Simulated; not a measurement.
The numbers below are computed, except where a source is named.
Correlation energies from several functionals, in hartree. Species: Rf3+ [Rn] 5f14 7s1; B4+ 1s1. Code: a radial shooting solver on a logarithmic mesh with Libxc functionals. Model: non-relativistic Kohn-Sham, exchange-only LDA, spin-polarised, spherical densities, point nucleus. Every spin shell is full or empty, so the densities are truly spherical. Functionals are evaluated on that one density, not self-consistently.

| functional | Rf3+ | B4+ |
|---|---|---|
| PW92 | -11.071 | -0.040457 |
| PZ | -11.085 | -0.040660 |
| Wigner | -5.4866 | 0 |
| Chachiyo | -10.962 | -0.040032 |
| PBEsol | -7.4131 | -0.0086990 |
| LYP | -5.6722 | 0 |
| P86 | -7.4530 | 0.0041676 |
| PW91 | -7.1288 | -0.0083053 |
| revTPSS | -6.7020 | 0 |
| B95 | -8.3666 | 0 |

Timing: of two timed runs behind this, the shorter needed 0.08 s of wall time and the longer 0.5 s, on one thread (processor not recorded).
